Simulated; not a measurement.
Th71+, configuration [Ar] 3d1 (the NIST ground configuration). Calculated with a radial shooting solver on a logarithmic mesh with Libxc functionals: Dirac Kohn-Sham, exchange-only PBE, spin-unpolarised, spherical densities, finite nucleus; open shells fill j = l - 1/2 first; Fermi nuclear charge, rms radius 5.7848 fm.

Normalised radial functions P(r) = r R(r) (large component), r in bohr:

```
   r/bohr * 2s1/2, o 2p1/2, + 2p3/2 (the largest magnitude, 4.26, reaches the edge; | marks zero, & curves that meet)
 0.001406                             + o      *
 0.001787                             + o       *
 0.002254                             |+o        *
 0.002842                             |+ o        *
 0.003585                             |+  o        *
 0.004521                             | +  o        *
 0.005701                             |  +  o        *
  0.00719                             |   +   o     *
 0.009067                             |     +    o *
  0.01143                             |       + *  o
  0.01454                             |    *     +     o
  0.01833                           * |              +    o
  0.02312                    *        |                  +    o
  0.02916            *                |                     +   o
  0.03677      *                      |                        + o
  0.04637  *                          |                         &
  0.05848   *                         |                     o +
  0.07375        *                    |               o  +
    0.093               *             |         o  +
   0.1182                      *      |    o +
   0.1491                          *  | o+
    0.188                            *|&
   0.2371                             &
   0.2991                             &
   0.3771                             &
   0.4756                             &
   0.5998                             &
   0.7564                             &
```

2s1/2: eigenvalue -26070 eV, 1 radial node at r = 0.0174 bohr, <r> = 0.0581 bohr, 90 % of the charge inside 0.0916 bohr. 2p1/2: eigenvalue -25403 eV, 0 radial nodes, <r> = 0.0471 bohr, 90 % of the charge inside 0.0794 bohr. 2p3/2: eigenvalue -21921 eV, 0 radial nodes, <r> = 0.0568 bohr, 90 % of the charge inside 0.0921 bohr.

Time and hardware: the run behind this took 0.06 s of wall time on one thread (processor not recorded).
